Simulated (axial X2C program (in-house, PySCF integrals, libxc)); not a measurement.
**Which molecule has these constants?**

All values come from calculations with an axial X2C code built on PySCF integrals, spin-free (one-electron X2C) or two-component (2c: spin–orbit coupling with atomic mean-field Coulomb and Gaunt terms, which also bring small scalar terms), in Dyall basis sets with cores contracted in-house; open shells are unrestricted.

A two-component PBE0 calculation in a Dyall 3-zeta basis gave Re = 2.069 Å, ωe = 585.3 cm⁻¹, dipole magnitude 5.66 D, Ω = 1.

Which molecule is it?
A. RfS
B. HfS
C. TiS

C. The others have HfS 2.151 Å and 541.4 cm⁻¹ (Ω = 0); RfS 2.218 Å and 508.6 cm⁻¹ (Ω = 0).

Each entry is the lowest single determinant of a limited PBE0 search at one distance. De goes to single-determinant-based atoms at the same level (for ions the charge split of lowest energy) and is withheld (n/a) where an atom does not fit its ground term or J level. Main or longest-lived isotopes. One determinant is a doubtful description, or other states lie close, for TiS; these need not be ground states, and all values refer to the states named. With several unpaired electrons the Ω given is that of one determinant, not necessarily of the lowest component. Some light 2c atoms are not at their ground J level, so De misses part of their lowering (0.04 eV or less). The functionals have no current term, which raises determinants with orbital currents.

Timing: 3 timed runs behind this (inputs of 2 atoms) took 8.1 to 23 s of wall time each, on 1 to 2 threads of various Arm Neoverse and Intel Xeon processors. The hosts were shared with other jobs.
